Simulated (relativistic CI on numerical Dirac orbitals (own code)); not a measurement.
## Fr⁷³⁺: q coefficients and field-shift factors

Computed by Dirac-Coulomb-Breit CI, separate exchange-only KLI orbitals for each configuration, derivatives by finite differences, unscaled Slater integrals, QED left out (own radial code, finite nucleus).

CI space (outside the closed core [Ne]): 3s2 3p2, 3s2 3p 3d, 3s 3p3, 3s2 3d2, 3p4, 3s 3p2 3d, 3p2 3d2, 3s 3p 3d2. Levels of other configurations are missing.

With x = (α/α₀)² − 1 an excitation energy changes as ω = ω₀ + qx; K = 2q/ω₀ is the relative enhancement. Terms are leading LS components, so labels can repeat. The field-shift factor is F = δν/δ⟨r²⟩ for the transition from the lowest level.

Lowest level 3s2 3p2 3P_0.

```
          Level  ω₀ (cm⁻¹)   q (cm⁻¹)     K  F (GHz/fm²)
   3s2 3p2 3P_1    6253386   8.53e+06  2.73        -2800
   3s2 3p2 1D_2    6343340   8.52e+06  2.69        -2820
   3s 3p3 3P°_2    8115719  9.168e+06  2.26       -28100
   3s 3p3 3D°_1    8362263  9.044e+06  2.16       -21800
3s2 3p 3d 3F°_2    8457626  8.673e+06  2.05        -3040
3s2 3p 3d 3D°_1    8959590  8.915e+06  1.99        -9860
3s2 3p 3d 3P°_2   10040798  1.015e+07  2.02        -3020
3s2 3p 3d 3F°_3   10060413  1.016e+07  2.02        -2650
 3s 3p2 3d 3D_1   10354767  9.344e+06   1.8       -28700
 3s 3p2 3d 3D_2   10431573   9.36e+06  1.79       -28700
 3s 3p2 3d 3D_3   11894306  1.081e+07  1.82       -28700
 3s 3p2 3d 3F_2   12037082  1.085e+07   1.8       -28800
   3s2 3p2 3P_2   12673846  1.708e+07   2.7        -5880
```

At this charge energies of transitions that change n are usually good to better than 1 %, and those within a shell (Δn = 0) to a few per cent.
